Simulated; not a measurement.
Values are calculated unless marked as measured or tabulated.
Species: Cm4+. Configuration: [Rn] 5f6 (the NIST ground configuration). Level of theory: Dirac Kohn-Sham, SOGGA, spin-unpolarised, spherical densities, point nucleus; open shells fill j = l - 1/2 first (a radial shooting solver on a logarithmic mesh with Libxc functionals).

Radial electron density D(r) = 4 pi r^2 rho(r):

| r (bohr) | D(r) (e/bohr) |
|---|---|
| 0.001455 | 46.18 |
| 0.001681 | 54.28 |
| 0.001956 | 63.90 |
| 0.002259 | 73.99 |
| 0.002609 | 84.90 |
| 0.003014 | 96.42 |
| 0.003508 | 108.9 |
| 0.004052 | 120.5 |
| 0.004679 | 131.2 |
| 0.005447 | 140.9 |
| 0.006291 | 147.9 |
| 0.007265 | 151.9 |
| 0.008391 | 152.8 |
| 0.009768 | 150.2 |
| 0.01128 | 145.3 |
| 0.01303 | 139.4 |
| 0.01517 | 134.3 |
| 0.01752 | 133.1 |
| 0.02023 | 137.1 |
| 0.02336 | 146.9 |
| 0.0272 | 161.8 |
| 0.03141 | 176.3 |
| 0.03628 | 186.1 |
| 0.04223 | 186.8 |
| 0.04877 | 177.8 |
| 0.05632 | 164.0 |
| 0.06505 | 153.7 |
| 0.07573 | 154.5 |
| 0.08746 | 166.7 |
| 0.101 | 180.7 |
| 0.1176 | 182.7 |
| 0.1358 | 165.8 |
| 0.1568 | 138.7 |
| 0.1811 | 119.1 |
| 0.2108 | 118.8 |
| 0.2435 | 130.5 |
| 0.2812 | 134.8 |
| 0.3274 | 118.3 |
| 0.3781 | 89.01 |
| 0.4366 | 62.84 |
| 0.5043 | 49.40 |
| 0.5871 | 45.47 |
| 0.678 | 42.52 |
| 0.783 | 36.10 |
| 0.9115 | 27.53 |
| 1.053 | 20.80 |
| 1.216 | 16.10 |
| 1.404 | 12.41 |
| 1.635 | 8.693 |
| 1.888 | 5.400 |
| 2.18 | 2.818 |
| 2.538 | 1.144 |
| 2.931 | 0.3901 |
| 3.385 | 0.1041 |
| 3.909 | 0.02079 |
| 4.551 | 0.002664 |
| 5.256 | 0.0002615 |

D(r) has 4 maxima, at r = 0.00806, 0.0396, 0.111, 0.272 bohr, and minima at 0.0170, 0.0693, 0.195 bohr, inside which lie 2.09, 10.80, 30.13 electrons.

Timing: the run behind this needed 0.32 s on one thread (processor not recorded).
